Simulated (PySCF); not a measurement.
NICS in isomers of C5H8OS2Si.

Probes without a nucleus sit at each ring's centroid and 1 Å off its mean plane on both sides; NICS is minus the shielding there, NICSzz its component along the normal. Level: GIAO PBE0/pcSseg-1 (PySCF, non-relativistic, gas phase) on the GFN2-xTB geometries, one conformer each. Atom numbers follow the mapped SMILES.

Task: Order these rings by mean NICS(1)zz, lowest (most negative) first (ppm).
A. ring C3–C4–C5–S6–C7 in `[CH3:1][S:2][c:3]1[cH:4][cH:5][s:6][c:7]1[SiH2:8][OH:9]`
B. ring C3–C4–S5–Si6–S9 in `[CH:1]#[C:2][C@@H:3]1[CH2:4][S:5][Si@@H:6]([O:7][CH3:8])[S:9]1`
C. ring C3–C4–C5–C6–O9 in `[CH3:1][S:2][c:3]1[cH:4][cH:5][c:6]([S:7][SiH3:8])[o:9]1`

Result: A (-26.4), C (-20.7), B (-4.2).

| SMILES | ring | NICS(0) | NICS(1) | NICS(1)zz | HOMA | rms pucker (Å) | ring atoms with four or more neighbours |
| --- | --- | --- | --- | --- | --- | --- | --- |
| CSc1ccsc1[SiH2]O | 5-membered ring with S; formal bonds all aromatic | -12.4 | -11.4 | -26.4 | 0.79 | 0.00 | 0 |
| CSc1ccc(S[SiH3])o1 | 5-membered ring with O; formal bonds all aromatic | -10.8 | -8.8 | -20.7 | 0.36 | 0.00 | 0 |
| C#C[C@@H]1CS[Si@@H](OC)S1 | 5-membered ring with 2 S and Si; formal bonds all single | -8.6 | -4.7 | -4.2 | – | 0.25 | 3 |

NICS(0) gives the same order. The isotropic NICS(1) gives the same order. HOMA uses Krygowski's 1993 parameters; it is left out where a ring has a four-coordinate atom, a triple bond, no multiple bond or a kind of bond without parameters. NICS(1) and NICS(1)zz are means over the two faces.

Timing: 3 timed runs behind this (PBE0/pcSseg-1 NMR shielding; inputs of 17 atoms) took 44 to 88 s of wall time each, on one thread of Arm Neoverse V1 or Arm Neoverse V2. The hosts were shared with other jobs.
